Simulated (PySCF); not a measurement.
## Rn³⁺ (radon, charge +3) across methods

[Xe] 4f14 5d10 6s2 6p3, high-spin 4S determinant. All numbers are calculated (PySCF 2.14, the spin-free X2C one-electron Hamiltonian (Gaussian nucleus), in x2c-TZVPPall with one added diffuse shell each of s, p, d, f type (12s8p7d4f, 99 functions)).

```
method   E (hartree)  mean ε 6s α (eV)  mean ε 6s β (eV)  mean ε 6p α (eV)  Σ⟨r²⟩ (bohr²)   ⟨S²⟩
 M06-L     -23559.39           -51.369           -49.082           -35.361          48.56  3.751
   UHF  -23553.95060           -60.370           -52.513           -40.721          48.76  3.753
   PBE     -23560.51           -51.704           -49.428           -35.728          48.46  3.751
   M06     -23560.58           -52.996           -50.744           -36.658          48.61  3.750
r2SCAN     -23560.34           -52.644           -49.352           -36.271          48.44  3.752
 B97-3     -23559.80           -54.208           -50.635           -37.113          48.39  3.751
   LDA     -23546.62           -51.932           -50.008           -35.862          48.42  3.751
```

Estimate the same row for PBE0.

E (hartree) = -23560.15; mean ε 6s α (eV) = -54.164; mean ε 6s β (eV) = -50.572; mean ε 6p α (eV) = -37.204; Σ⟨r²⟩ (bohr²) = 48.44; ⟨S²⟩ = 3.751.

Spin-orbit coupling, which splits the p, d and f shells strongly at this Z, is absent. Spin-orbit coupling is strong in this species (close to jj coupling), so the high-spin LS determinant is a model state, not a physical level.
